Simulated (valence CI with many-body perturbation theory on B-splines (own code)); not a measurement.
**E1 line list for Es⁸⁵⁺**

Computed by relativistic CI+MBPT: four valence electrons over a frozen Dirac-Fock core [Ne], radial functions for each j: 11 s, 11 p, 9 d, 7 f, 5 g, 2 h, 1 i, with the one-electron correlation potential Σ1 (screened to all orders), the two-electron term Σ2, the three-electron term Σ3, Breit, model QED; selected single and double excitations, second order for the rest (own B-spline code, finite nucleus).

The last digits are not significant, and no measured levels were compared; by estimate large intervals hold to a few tenths of a per cent, small ones and those within an open d or f shell to about a per cent.

Lines 101 to 150 of 275 in falling wavelength, among levels below 33291 × 10³ cm⁻¹, chosen from the strongest by gf and those to the six lowest levels. Wavelengths and rates use the calculated energies. Electric multipoles are in the length gauge, E1 and E2 with the static RPA response of the core. Weak lines are less certain than strong ones. Lines between different terms over intervals too small for the method are left out, as are lines whose strength nearly cancels. The highest levels of a list are the least certain.

Levels are named by their leading jj configuration (3d3/2^4 stands for four electrons in 3d with j = 3/2), which in mixed levels can hold well under half, so a name can repeat and another be missing. Letters in brackets count levels of one name in rising energy.

| λ vac (nm) | Upper | Lower | A (s⁻¹) | log gf | Branch % |
| --- | --- | --- | --- | --- | --- |
| 1.865 | (3s 3p1/2 3p3/2 3d5/2) J=2 [c] | (3s 3p1/2 3p3/2^2) J=2 [b] | 4.99e+11 | -0.89 | 7.0 |
| 1.863 | (3s 3p1/2 3p3/2 3d5/2) J=1 [b] | (3s 3p1/2 3p3/2^2) J=0 | 8.70e+11 | -0.87 | 8.7 |
| 1.860 | (3s 3p1/2 3p3/2 3d5/2) J=3 [d] | (3s 3p1/2 3p3/2^2) J=2 [b] | 1.57e+12 | -0.24 | 5.7 |
| 1.854 | (3s^2 3p3/2 3d5/2) J=3 | (3s^2 3p3/2^2) J=2 | 2.60e+12 | -0.03 | 98.7 |
| 1.846 | (3s^2 3d3/2 3d5/2) J=4 | (3s^2 3p3/2 3d3/2) J=3 | 1.44e+12 | -0.18 | 2.6 |
| 1.844 | (3s 3p1/2 3p3/2 3d5/2) J=4 [c] | (3s 3p1/2 3p3/2^2) J=3 | 1.22e+12 | -0.25 | 9.2 |
| 1.828 | (3s 3p1/2 3p3/2 3d5/2) J=3 [b] | (3s 3p1/2 3p3/2^2) J=2 [a] | 2.18e+11 | -1.12 | 4.3 |
| 1.821 | (3s 3p1/2^2 3d5/2) J=2 | (3s 3p1/2^2 3p3/2) J=2 | 1.97e+11 | -1.31 | 14.2 |
| 1.783 | (3s 3p1/2 3p3/2 3d5/2) J=3 [d] | (3s 3p1/2 3p3/2^2) J=3 | 1.20e+11 | -1.40 | 0.4 |
| 1.776 | (3s 3p1/2 3p3/2 3d5/2) J=3 [c] | (3s 3p1/2 3p3/2^2) J=2 [a] | 2.69e+11 | -1.05 | 1.2 |
| 1.021 | (3s^2 3p3/2^2) J=2 | (3s^2 3p1/2 3d3/2) J=2 | 3.66e+09 | -3.54 | 4.3 |
| 1.014 | (3s^2 3p3/2^2) J=2 | (3s 3p1/2^2 3p3/2) J=1 | 3.29e+10 | -2.60 | 39.0 |
| 0.9900 | (3s^2 3p3/2^2) J=0 | (3s 3p1/2^2 3p3/2) J=1 | 2.97e+10 | -3.36 | 44.7 |
| 0.9880 | (3s^2 3p3/2^2) J=2 | (3s 3p1/2^2 3p3/2) J=2 | 1.13e+10 | -3.08 | 13.4 |
| 0.7069 | (3s 3p1/2 3p3/2 3d3/2) J=2 [a] | (3s^2 3p1/2 3d3/2) J=2 | 6.11e+11 | -1.64 | 41.6 |
| 0.7054 | (3s 3p1/2 3p3/2^2) J=2 [a] | (3s^2 3p1/2 3p3/2) J=2 | 1.29e+11 | -2.32 | 1.7 |
| 0.7041 | (3s 3p1/2 3p3/2 3d5/2) J=2 [a] | (3s^2 3p1/2 3d5/2) J=2 | 3.81e+12 | -0.85 | 73.2 |
| 0.7036 | (3s 3p1/2 3p3/2 3d3/2) J=2 [a] | (3s 3p1/2^2 3p3/2) J=1 | 7.30e+11 | -1.57 | 49.7 |
| 0.7030 | (3s 3p1/2 3p3/2 3d3/2) J=1 [a] | (3s^2 3p1/2 3d3/2) J=2 | 3.72e+11 | -2.08 | 37.1 |
| 0.7009 | (3s 3p1/2 3p3/2 3d3/2) J=0 | (3s 3p1/2^2 3p3/2) J=1 | 2.88e+11 | -2.67 | 89.5 |
| 0.7006 | (3s 3p1/2 3p3/2^2) J=2 [a] | (3s^2 3p1/2 3p3/2) J=1 | 7.25e+12 | -0.57 | 97.8 |
| 0.6997 | (3s 3p1/2 3p3/2 3d3/2) J=2 [c] | (3s^2 3p1/2 3d3/2) J=1 | 3.02e+12 | -0.96 | 5.0 |
| 0.6997 | (3s 3p1/2 3p3/2 3d3/2) J=1 [a] | (3s 3p1/2^2 3p3/2) J=1 | 1.40e+08 | -5.51 | 0.0 |
| 0.6996 | (3s 3p1/2 3p3/2 3d3/2) J=3 [a] | (3s^2 3p1/2 3d3/2) J=2 | 4.13e+11 | -1.67 | 36.1 |
| 0.6948 | (3s 3p1/2 3d3/2^2) J=2 [a] | (3s 3p1/2^2 3d3/2) J=2 | 1.31e+12 | -1.32 | 80.3 |
| 0.6944 | (3s 3p1/2 3p3/2 3d5/2) J=3 [b] | (3s^2 3p1/2 3d5/2) J=3 | 3.71e+12 | -0.73 | 73.2 |
| 0.6940 | (3s 3p1/2 3p3/2^2) J=3 | (3s^2 3p1/2 3p3/2) J=2 | 5.06e+12 | -0.59 | 98.8 |
| 0.6919 | (3s 3p1/2 3p3/2 3d5/2) J=4 [b] | (3s^2 3p1/2 3d5/2) J=3 | 2.37e+12 | -0.82 | 70.9 |
| 0.6912 | (3s 3p1/2 3p3/2 3d3/2) J=2 [a] | (3s 3p1/2^2 3p3/2) J=2 | 4.86e+10 | -2.76 | 3.3 |
| 0.6898 | (3s 3p1/2 3p3/2 3d5/2) J=2 [b] | (3s^2 3p1/2 3d5/2) J=3 | 4.76e+12 | -0.77 | 61.0 |
| 0.6898 | (3p1/2^2 3p3/2^2) J=2 | (3s^2 3p1/2 3d3/2) J=2 | 6.73e+11 | -1.62 | 5.7 |
| 0.6876 | (3s 3p1/2 3p3/2 3d3/2) J=2 [d] | (3s^2 3p1/2 3d3/2) J=1 | 1.70e+13 | -0.22 | 21.9 |
| 0.6874 | (3s 3p1/2 3p3/2 3d3/2) J=1 [a] | (3s 3p1/2^2 3p3/2) J=2 | 5.76e+11 | -1.91 | 57.4 |
| 0.6867 | (3s 3p1/2 3p3/2 3d5/2) J=3 [c] | (3s^2 3p1/2 3d5/2) J=3 | 1.47e+12 | -1.14 | 6.6 |
| 0.6867 | (3p1/2^2 3p3/2^2) J=2 | (3s 3p1/2^2 3p3/2) J=1 | 9.18e+12 | -0.49 | 77.2 |
| 0.6854 | (3s 3p1/2 3p3/2 3d5/2) J=4 [c] | (3s^2 3p1/2 3d5/2) J=3 | 1.19e+13 | -0.12 | 89.8 |
| 0.6853 | (3s 3p1/2 3p3/2 3d5/2) J=3 [c] | (3s^2 3p1/2 3d5/2) J=2 | 1.96e+13 | -0.01 | 88.0 |
| 0.6852 | (3s 3p1/2 3p3/2 3d3/2) J=1 [d] | (3s^2 3p1/2 3d3/2) J=1 | 6.00e+12 | -0.90 | 7.3 |
| 0.6851 | (3s 3p1/2 3p3/2^2) J=0 | (3s^2 3p1/2 3p3/2) J=1 | 7.38e+12 | -1.28 | 99.7 |
| 0.6842 | (3s 3p1/2 3p3/2 3d3/2) J=3 [a] | (3s 3p1/2^2 3p3/2) J=2 | 6.62e+11 | -1.49 | 57.9 |
| 0.6833 | (3s^2 3d3/2^2) J=0 [a] | (3s^2 3p1/2 3d3/2) J=1 | 1.33e+13 | -1.03 | 20.6 |
| 0.6830 | (3s 3p1/2 3p3/2^2) J=2 [b] | (3s^2 3p1/2 3p3/2) J=2 | 1.33e+13 | -0.33 | 86.3 |
| 0.6829 | (3s 3p1/2 3p3/2 3d3/2) J=2 [b] | (3s^2 3p1/2 3d3/2) J=2 | 1.04e+13 | -0.44 | 63.8 |
| 0.6826 | (3s 3p1/2 3p3/2 3d5/2) J=1 [b] | (3s^2 3p1/2 3d5/2) J=2 | 8.29e+12 | -0.76 | 82.7 |
| 0.6821 | (3s 3p1/2 3d3/2^2) J=3 | (3s 3p1/2^2 3d3/2) J=2 | 1.45e+12 | -1.15 | 82.1 |
| 0.6814 | (3s 3p1/2^2 3p3/2) J=1 | (3s^2 3p1/2^2) J=0 | 6.11e+12 | -0.89 | 98.1 |
| 0.6812 | (3s 3p1/2 3p3/2^2) J=1 [a] | (3s^2 3p1/2 3p3/2) J=2 | 8.52e+09 | -3.75 | 0.1 |
| 0.6799 | (3s 3p1/2 3p3/2 3d3/2) J=2 [b] | (3s 3p1/2^2 3p3/2) J=1 | 1.95e+12 | -1.17 | 11.9 |
| 0.6795 | (3p1/2^2 3p3/2 3d3/2) J=1 | (3s 3p1/2^2 3d3/2) J=2 | 4.38e+12 | -1.04 | 44.8 |
| 0.6784 | (3s 3p1/2 3p3/2^2) J=2 [b] | (3s^2 3p1/2 3p3/2) J=1 | 2.01e+12 | -1.16 | 13.1 |

Question: How does gf follow from A for the line at 1.014 nm?

Answer: gf = 1.4992 × (2J+1)_upper × A / σ², with σ = 9864764 cm⁻¹ and 2J+1 = 5: gf = 0.00253.

Run time: the calculation behind this took 3.5 min on one thread of Arm Neoverse V1. The host was shared, so the time is rough.
